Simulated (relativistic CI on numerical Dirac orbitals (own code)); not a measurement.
**Bk XXIII: q coefficients and field-shift factors**

Calculated at this level of theory: Dirac-Coulomb-Breit CI, KLI orbitals optimised for each configuration, derivatives by finite differences, unscaled Slater integrals, QED left out (own radial code, finite nucleus).

CI space (outside the closed core [Kr] 4d10 4f14): 5s2 5p6 5d7, 5s2 5p6 5d6 5f, 5s2 5p5 5d8, 5s2 5p6 5d6 6s, 5s2 5p4 5d9, 5s 5p6 5d8, 5s2 5p6 5d5 6s2, 5s2 5p6 5d6 6d. Levels of other configurations are missing.

With x = (α/α₀)² − 1 an excitation energy changes as ω = ω₀ + qx; K = 2q/ω₀ is the relative enhancement. Terms are leading LS components, so labels can repeat. The field-shift factor is F = δν/δ⟨r²⟩ for the transition from the lowest level.

Lowest level 5s2 5p6 5d7 4F_9/2.

| Level | ω₀ (cm⁻¹) | q (cm⁻¹) | K | F (GHz/fm²) |
| --- | --- | --- | --- | --- |
| 5s2 5p6 5d7 2P_3/2 | 22039 | -88.65 | -0.00804 | -0.559 |
| 5s2 5p6 5d7 2D_5/2 | 35497 | 4048 | 0.228 | 2.25 |
| 5s2 5p6 5d7 4F_7/2 | 105415 | 113700 | 2.16 | 17.2 |
| 5s2 5p6 5d7 2H_9/2 | 122241 | 110800 | 1.81 | 17.2 |
| 5s2 5p6 5d7 4P_3/2 | 123102 | 113800 | 1.85 | 18.8 |
| 5s2 5p6 5d7 4P_5/2 | 127592 | 115800 | 1.82 | 19.2 |
| 5s2 5p6 5d7 4P_1/2 | 130537 | 113300 | 1.74 | 16.4 |
| 5s2 5p6 5d7 2H_11/2 | 140902 | 111600 | 1.58 | 18.2 |
| 5s2 5p6 5d7 2F_7/2 | 150287 | 115400 | 1.54 | 19.3 |
| 5s2 5p6 5d7 2F_5/2 | 158850 | 109300 | 1.38 | 19.8 |
| 5s2 5p6 5d7 2D_3/2 | 192130 | 115000 | 1.2 | 22.3 |
| 5s2 5p6 5d7 4F_5/2 | 227080 | 224500 | 1.98 | 34.5 |
| 5s2 5p6 5d7 4P_3/2 | 233578 | 225600 | 1.93 | 33.9 |

At this charge energies of transitions that change n are usually good to better than 1 %, and those within a shell (Δn = 0) to a few per cent. Terms inside the open d or f shell come out 10 to 20 % too wide with unscaled integrals.
